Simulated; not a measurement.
TiO(hfac)2 (C10H2F12O5Ti), relaxed as a singlet with RKS r2SCAN-D4/def2-SVP, starting from the GFN1-xTB geometry. Force threshold 0.03 eV/Å.

Single mean-field runs in def2-SVP are fitted with def2-universal-jkfit.

Start:

| atom | x (Å) | y (Å) | z (Å) |
| --- | --- | --- | --- |
| Ti1 | 0.4013 | -0.4017 | 0.4125 |
| O2 | 1.3089 | -1.3116 | 1.3487 |
| O3 | -0.0903 | -1.4973 | -1.0924 |
| C4 | 0.4713 | -1.7695 | -2.1779 |
| C5 | -0.1178 | -2.9418 | -3.0010 |
| F6 | -1.3867 | -3.1653 | -2.7041 |
| F7 | 0.5790 | -4.0541 | -2.7714 |
| F8 | -0.0295 | -2.6686 | -4.3067 |
| C9 | 1.5708 | -1.0807 | -2.6922 |
| C10 | 2.0543 | 0.0124 | -1.9704 |
| C11 | 3.2062 | 0.8406 | -2.5910 |
| F12 | 3.7395 | 1.6866 | -1.7295 |
| F13 | 2.7389 | 1.5318 | -3.6360 |
| F14 | 4.1615 | 0.0247 | -3.0420 |
| O15 | 1.5939 | 0.3990 | -0.8730 |
| H16 | 2.0097 | -1.3578 | -3.6397 |
| O17 | 0.2768 | 1.3110 | 1.2822 |
| C18 | -0.4664 | 1.7646 | 2.1821 |
| C19 | -0.0477 | 3.1075 | 2.8307 |
| F20 | 0.7358 | 3.8161 | 2.0358 |
| F21 | 0.5949 | 2.8792 | 3.9749 |
| F22 | -1.1341 | 3.8336 | 3.1120 |
| C23 | -1.6416 | 1.1516 | 2.6191 |
| C24 | -2.0411 | -0.0258 | 1.9837 |
| C25 | -3.3976 | -0.6488 | 2.3946 |
| F26 | -3.5564 | -1.8697 | 1.9185 |
| F27 | -4.3920 | 0.1206 | 1.9396 |
| F28 | -3.4953 | -0.6888 | 3.7252 |
| O29 | -1.3997 | -0.5931 | 1.0712 |
| H30 | -2.2464 | 1.5955 | 3.3965 |

```csv
step,energy (eV),largest force component (eV/Å),SCF passes
1,-76293.8602,1.118,38
2,-76294.1417,0.555,23
3,-76294.1992,0.136,23
4,-76294.2068,0.104,22
5,-76294.2173,0.215,29
6,-76294.2257,0.164,22
7,-76294.2421,0.251,28
8,-76294.2498,0.264,22
9,-76294.2793,0.041,27
10,-76294.2951,0.068,28
11 (rejected),-76294.2657,0.770,28
12,-76294.3028,0.152,21
13,-76294.3044,0.256,21
14,-76294.3151,0.029,21
15,-76294.3171,0.044,22
16 (rejected),-76294.3097,0.349,28
17 (rejected),-76294.3125,0.336,22
18,-76294.3181,0.030,22
19,-76294.3194,0.083,21
20,-76294.3200,0.050,16
21,-76294.3205,0.003,22
22,-76294.3210,0.026,21
23,-76294.3212,0.032,22
24,-76294.3214,0.012,23
```

Force components are those of the run's own axes.

End:

```xyz
30

Ti    0.4860   -0.4861    0.4985
O     1.3976   -1.3981    1.4335
O    -0.0057   -1.6532   -1.0712
C     0.5263   -1.8217   -2.2053
C    -0.1232   -2.9347   -3.0384
F    -1.3989   -2.6225   -3.2833
F    -0.0884   -4.0852   -2.3665
F     0.5006   -3.1084   -4.2097
C     1.5898   -1.0802   -2.7343
C     2.1068   -0.0063   -1.9995
C     3.1984    0.8852   -2.6061
F     4.2683    0.8991   -1.8108
F     2.7396    2.1344   -2.7253
F     3.5752    0.4566   -3.8168
O     1.7401    0.3471   -0.8424
H     1.9741   -1.3025   -3.7277
O     0.3656    1.2932    1.4403
C    -0.4696    1.7650    2.2635
C    -0.0760    3.1340    2.8341
F    -0.0051    4.0271    1.8430
F     1.1174    3.0557    3.4222
F    -0.9645    3.5724    3.7339
C    -1.6778    1.1682    2.6440
C    -2.0660   -0.0344    2.0412
C    -3.4344   -0.6491    2.3639
F    -3.2781   -1.8896    2.8266
F    -4.1750   -0.6986    1.2530
F    -4.0971    0.0655    3.2814
O    -1.3937   -0.6936    1.1978
H    -2.3322    1.6607    3.3604
```

By distances, no bond broke or formed. The bond that changes most is Ti1–O17, from 1.92 to 2.02 Å (atoms count from 1).

The force fell under the threshold at step 14, but the optimiser went on and released 0.006 eV more. No frequencies were taken in this run, so the end may be a saddle point.

Hardware: 2 threads of AMD EPYC 7R13 on a shared host and a share (18 GiB) of an NVIDIA H100 80GB HBM3. Wall time 98 s.
